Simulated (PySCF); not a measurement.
Species: C5H11As.
Numbering: `[AsH2:1][CH2:2][CH:3]1[CH2:4][CH2:5][CH2:6]1` (hydrogens: H7, H8 on As1; H9, H10 on C2; H11 on C3; H12, H13 on C4; H14, H15 on C5; H16, H17 on C6)

Method used: PySCF 2.14.0, PBE0-D3(BJ)/def2-SVP geometry optimisation, gas phase.

Entries marked ? are missing. Bonds in one row agree within 0.01 Å.

```
    coordinate    value
        As1–C2        ?
         C2–C3        ?
  C3–C4, C3–C6        ?
  C4–C5, C5–C6        ?
As1–H7, As1–H8  1.527 Å
 C2–H9, C2–H10  1.102 Å
        C3–H11  1.103 Å
C4–H12, C6–H16  1.101 Å
C4–H13, C6–H17  1.100 Å
        C5–H14  1.100 Å
        C5–H15  1.100 Å
     As1–C2–C3   111.8°
      C2–C3–C4   115.8°
      C4–C3–C6        ?
      C3–C4–C5        ?
      C4–C5–C6        ?
```

Task: Estimate the withheld lengths and angles.

Result: 
- As1–C2 = 1.986 Å, drawn single (ends: arsenic bonded to C and 2 H; chain CH2 carbon); 0.04 Å above the sum of covalent radii, 1.95 Å.
- C2–C3 = 1.516 Å, drawn single (chain CH2 carbon to four-membered-ring carbon); equal to the sum of covalent radii, 1.52 Å.
- C3–C4, C3–C6 = 1.551 Å, drawn single (both ends four-membered-ring carbon); 0.03 Å above the sum of covalent radii, 1.52 Å.
- C4–C5, C5–C6 = 1.543 Å, drawn single (both ends four-membered-ring carbon); 0.02 Å above the sum of covalent radii, 1.52 Å.
- C4–C3–C6 = 89.5°, at the four-membered-ring carbon, inside a 4-membered ring; the outer atoms are 2.184 Å apart.
- C3–C4–C5 = 90.2°, at the four-membered-ring carbon, inside a 4-membered ring; the outer atoms are 2.192 Å apart.
- C4–C5–C6 = 90.1°, at the four-membered-ring carbon, inside a 4-membered ring; the outer atoms are 2.184 Å apart.

Radii are Cordero's, carbon taken as 0.76, 0.73 or 0.69 Å for four, three, and two or fewer neighbours.

Whether it is a minimum is left open (no frequencies). One conformer, not necessarily the lowest (H–As1–C2–C3 168° and 76°, As1–C2–C3–C4 170°).

Cost: the PBE0-D3(BJ)/def2-SVP geometry optimisation behind this (17 atoms in its input) took 1.8 min of wall time on one thread (processor not recorded).
